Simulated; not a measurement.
Reactions of CH₈AlNSi (`N[SiH2][CH2][AlH2]`).

Gas-phase electronic energies from the program, PBE0-D4/def2-TZVP geometries. CCSD(T)/CBS adds triple-zeta CCSD(T) − MP2 to the extrapolated MP2 energy (def2 sets, frozen cores). This one scheme is used for every species. For Ge outer-core shells are correlated without core-valence functions, which leaves a few kJ/mol of doubt a bond. Scalar relativity is left out up to krypton. One conformer a species, not always the lowest.

(1) Order these by ΔE at CCSD(T)/CBS, lowest first. (An estimate is asked.)
A. `N[SiH2][CH2][AlH2]` + GeH₄ → `[AlH2][CH2][SiH2][GeH3]` + NH₃
B. `N[SiH2][CH2][AlH2]` + `CBO` → `N[SiH2]CBO` + `[CH3][AlH2]`
C. `N[SiH2][CH2][AlH2]` + HCl → `N[SiH2]CCl` + `[AlH3]`
D. `N[SiH2][CH2][AlH2]` + NH₃ → `N[SiH2]N` + `[CH3][AlH2]`
E. `N[SiH2][CH2][AlH2]` + `N=C(N)O` → `N=C(O)[NH][AlH2]` + `C[SiH2]N`

Largest T1 diagnostic: 0.014, for `N=C(O)[NH][AlH2]`.

Results:

(1) E (-1.02 eV), D (-0.47 eV), B (+0.07 eV), A (+0.22 eV), C (+0.91 eV).

Wall-clock times of runs on species here: PBE0-D4/def2-TZVP vibrational analysis (13 runs), 1.5 s to 3.5 min each. They ran on 2 to 4 threads of various AMD EPYC, Arm Neoverse and Intel Xeon processors (where recorded). Some shared hosts; development build.
